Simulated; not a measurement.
The numbers below are computed, except where a source is named.
Species: Lu4+. Configuration: [Xe] 4f13.

Code: a radial shooting solver on a logarithmic mesh with Libxc functionals. Model: scalar-relativistic Kohn-Sham, r2SCAN, spin-polarised, spherical densities, finite nucleus; open shells are filled with parallel spins first (spin-orbit coupling, left out, can overturn this in heavy ions); meta-GGA in the generalised Kohn-Sham scheme; Fermi nuclear charge, rms radius 5.37 fm.

Energy parts (hartree):
total: -14559.8262
kinetic: 15906.2361
electron-nucleus: -35757.9908
Hartree: 5591.0365
exchange-correlation: -299.1080

Orbitals (lengths in bohr, moments of r in powers of bohr; r(max) is where P^2 peaks; r(90%) holds 90 % of the orbital's charge):
orbital,occ.,eigenvalue (hartree),r(90%),r(max)
1s up,1,-2328.491,0.0351,0.01213
1s down,1,-2328.490,0.0351,0.01213
2s up,1,-398.7744,0.127,0.06928
2s down,1,-398.7742,0.127,0.06928
2p up,3,-350.9403,0.119,0.05660
2p down,3,-350.9401,0.119,0.05660
3s up,1,-92.14679,0.311,0.1955
3s down,1,-92.12202,0.311,0.1955
3p up,3,-77.72180,0.317,0.1930
3p down,3,-77.69697,0.317,0.1930
3d up,5,-60.37462,0.299,0.1576
3d down,5,-60.35568,0.299,0.1576
4s up,1,-20.00669,0.686,0.4461
4s down,1,-19.95837,0.686,0.4461
4p up,3,-15.24586,0.737,0.4669
4p down,3,-15.19832,0.737,0.4669
4d up,5,-9.00380,0.819,0.4806
4d down,5,-8.95672,0.819,0.4806
4f up,7,-2.13929,1.14,0.4664
4f down,6,-2.09585,1.15,0.4668
5s up,1,-3.95503,1.64,1.032
5s down,1,-3.93581,1.65,1.034
5p up,3,-2.78788,1.91,1.166
5p down,3,-2.77502,1.92,1.169

The highest occupied level is 4f down at -57.031 eV. Spin moment in Bohr magnetons: 1. The spin density at the nucleus is 2.110 e/bohr^3 (1s 0.002, 2s -0.226, 3s -5.563, 4s 2.128, 5s 5.769). The electron density at the nucleus is 1.176e+06 e/bohr^3 (large components only). For comparison, the ionisation energy in NIST's Atomic Spectra Database is 66.8 eV (semi-empirical). In exact Kohn-Sham theory the highest level is minus the ionisation energy, but local and semilocal functionals leave it too shallow, through self-interaction and a potential that decays too fast; potentials with the right tail come closer. The density falls to 0.001 e/bohr^3 at r = 2.88 bohr. Summed over all electrons, <r^2> = 29.02 bohr^2, which gives a Langevin (diamagnetic) susceptibility term of -23 x 10^-6 cm^3/mol.

The calculation behind this needed 0.31 s (wall time) on one thread (processor not recorded).
